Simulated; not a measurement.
Reactions of `C[AsH][SiH3]`.

Gas-phase electronic energies from the program, PBE0-D4/def2-TZVP geometries. CCSD(T)/CBS is the MP2 limit (def2-TZVPP, def2-QZVPP) plus CCSD(T) − MP2 in def2-TZVPP, frozen cores. This one scheme is used for every species. Functionals use def2-TZVPP. def2 core potentials past Kr. For As, Ge, Sn outer-core shells are correlated without core-valence functions, which leaves a few kJ/mol of doubt a bond. Scalar relativity is left out up to krypton. One conformer a species, not always the lowest. Close contacts that the SMILES don't draw, and that count in the energies: H···B 1.36 Å in `B[As](C)[SiH3]`.

```csv
reaction,ωB97M-V (kcal/mol),PBE-D4 (kcal/mol),CCSD(T)/CBS(def2) (kcal/mol)
`C[AsH][SiH3]` + `CCS(C)(=O)=O` → `CC[AsH][SiH3]` + `CS(C)(=O)=O`,2.0,1.8,1.5
`C[AsH][SiH3]` + `[SH][Ge][SH]` → `C[S][Ge][SH]` + `[SiH3][AsH2]`,4.7,3.8,4.5
`C[AsH][SiH3]` + `B[SiH2]BO` → `B[As](C)[SiH3]` + `OB[SiH3]`,-14.5,-17.8,-14.5
`C[AsH][SiH3]` + `CCC(=O)OC` → `C[As](C)[SiH3]` + `CCC(=O)O`,-13.5,-13.7,-14.0
`C[AsH][SiH3]` + `[AlH2][SiH2]Cl` → `C[AsH][AlH2]` + `[SiH3][SiH2]Cl`,-6.0,-5.5,-6.0
`C[AsH][SiH3]` + `[F][AlH][F]` → `[SiH3][AsH2]` + `[CH3][Al]([F])[F]`,-10.5,-10.4,-9.8
`C[AsH][SiH3]` + `CSS` → `CSSC` + `[SiH3][AsH2]`,1.3,0.5,1.4
`C[AsH][SiH3]` + `[CH3][Sn]([CH3])([F])[F]` → `[CH3][Sn]([F])([F])[SiH3]` + `C[AsH]C`,4.9,4.1,5.8
`C[AsH][SiH3]` + `C=CCS[SiH3]` → `[SiH3]S[AsH][SiH3]` + `C=CCC`,-14.1,-14.2,-14.2
```

Largest T1 diagnostic: 0.016, for `B[SiH2]BO`.

Wall-clock times of runs on species here (4 to 14 atoms): PBE-D4/def2-TZVPP single point (26 runs), 1.1 to 8 s each on 2 to 4 threads, plus one NVIDIA H100 GPU for one of the runs; PBE0-D4/def2-TZVP vibrational analysis (20 runs), 21 s to 9.3 min each on 2 to 4 threads, plus one NVIDIA H100 GPU for one of the runs. They ran on various AMD EPYC, Arm Neoverse and Intel Xeon processors (where recorded). Some hosts and some GPUs were shared with other jobs. The program was a development build.
